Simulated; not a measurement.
Reactions of `[OH][Ti-]1([F])([F])[O]C=CC=[O+]1`.

Computed with an electronic-structure code on PBE0-D4/def2-TZVP structures; ΔE is electronic, products minus reactants. CCSD(T)/CBS adds triple-zeta CCSD(T) − MP2 to the extrapolated MP2 energy (def2 sets, frozen cores). This one scheme is used for every species. Double bonds are as drawn, so ΔE can hold a change between cis and trans. Functionals use def2-TZVPP. For Ti outer-core shells are correlated without core-valence functions, which leaves a few kJ/mol of doubt a bond. Scalar relativity is left out up to krypton. Each species was taken in one conformer, which may not be the lowest.

```csv
reaction,ωB97X-V (kJ/mol),B2PLYP (kJ/mol),MP2/CBS(def2) (kJ/mol),CCSD/CBS(def2) (kJ/mol)
`[OH][Ti-]1([F])([F])[O]C=CC=[O+]1` + `C[Si]N` → `[CH3][Ti-]1([OH])([F])[O]C=CC=[O+]1` + `N[Si]F`,14,12,-3,-2
`[OH][Ti-]1([F])([F])[O]C=CC=[O+]1` + `[CH3][Ti]([OH])([OH])[F]` → `[OH][Ti]([OH])([F])[F]` + `[CH3][Ti-]1([OH])([F])[O]C=CC=[O+]1`,-1,-1,-2,1
`[OH][Ti-]1([F])([F])[O]C=CC=[O+]1` + `OB(O)O` → `O[B-]1(O)OC=CC=[O+]1` + `[OH][Ti]([OH])([F])[F]`,72,80,77,88
`[OH][Ti-]1([F])([F])[O]C=CC=[O+]1` + `[CH3][Al]([OH])[F]` → `[OH][Ti]([F])([F])[F]` + `[CH3][Al-]1([OH])[O]C=CC=[O+]1`,-74,-65,-56,-55
`[OH][Ti-]1([F])([F])[O]C=CC=[O+]1` + `[CH3][Al]([OH])[OH]` → `[CH3][Al-]1([OH])[O]C=CC=[O+]1` + `[OH][Ti]([OH])([F])[F]`,-80,-74,-71,-69
`[OH][Ti-]1([F])([F])[O]C=CC=[O+]1` + H₂S → `[OH][Ti]([F])([F])[SH]` + `O=C/C=C\O`,75,65,64,85
`[OH][Ti-]1([F])([F])[O]C=CC=[O+]1` + `C#[C][Al]([CH3])[CH3]` → `C#[C][Ti]([OH])([F])[F]` + `[CH3][Al-]1([CH3])[O]C=CC=[O+]1`,-54,-54,-54,-49
`[OH][Ti-]1([F])([F])[O]C=CC=[O+]1` + CH₃OH → `C[O][Ti]([OH])([F])[F]` + `O=C/C=C\O`,21,13,17,31
```

(1) Give the CCSD(T)/CBS values in the same order. (Estimate.)

Largest T1 diagnostic: 0.024, for `[OH][Ti]([F])([F])[SH]`.

## Answers

(1) Computed: 2, 1, 86, -52, -66, 79, -47, 29 kJ/mol.

Wall-clock times of runs on species here (3 to 17 atoms): PBE0-D4/def2-TZVPP single point (20 runs), 0.25 to 13 s each on 2 to 4 threads, plus one NVIDIA H100 GPU for 6 of the runs; PBE0-D4/def2-TZVP vibrational analysis (15 runs), 2.9 s to 3.4 min each on 2 to 4 threads, plus one NVIDIA H100 GPU for 4 of the runs. They ran on various AMD EPYC and Arm Neoverse processors (where recorded). Some hosts and some GPUs were shared, and the program was a development build.
